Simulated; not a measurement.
The structure below was handed to an optimiser as a first guess. Li2O4, start arrangement: planar ring, atoms in the order Li-Li-O-O-O-O.

```xyz
6

Li     1.7709     0.0000     0.0000
Li     0.8855     1.5337     0.0000
O     -0.8855     1.5337     0.0000
O     -1.7709     0.0000     0.0000
O     -0.8855    -1.5337     0.0000
O      0.8855    -1.5337     0.0000
```
Charge 0, spin multiplicity 1.

Problem. Does this structure survive relaxation with PBE0-D3(BJ)/def2-TZVP, restricted, and what comes out?

Solution. After 24 energy evaluations the energy has fallen by 206.6 kcal/mol and the atoms rearrange to a network that is three-dimensional, 10 bonds (2 Li with 4 neighbours, 4 O with 3 neighbours). Against the start: No longer counted as bonds: Li1–Li2 (1.77 → 2.72 Å). Newly counted as bonds: Li1–O3 (3.07 → 1.88 Å), Li1–O4 (3.54 → 1.88 Å), Li1–O5 (3.07 → 1.88 Å), Li2–O4 (3.07 → 1.88 Å), Li2–O5 (3.54 → 1.88 Å), Li2–O6 (3.07 → 1.88 Å), O3–O4 (1.77 → 1.33 Å), O5–O6 (1.77 → 1.33 Å). The end point (D2h): minimum.

Final geometry:
```xyz
6

Li     0.4426    -0.7682     1.0287
Li    -0.4438     0.7675    -1.0287
O      0.1499     1.0691     0.7336
O     -1.0004     0.4058     0.7337
O     -0.1490    -1.0692    -0.7337
O      1.0007    -0.4049    -0.7336
```

The run left the plane of its flat start without a push: numerical noise or an electronic solution of lower symmetry broke it. The multiplicity was held at 1; other spin states were not compared, and one may lie lower. Bonds are judged by distance (1.2 times the sum of covalent radii, 1.32 for bridging hydrogen, 1.5 where pieces are held stiffly; atoms across a flat four-ring of two O, N, S or halogen bridges, and doubly bridged s-block atoms, are not joined).
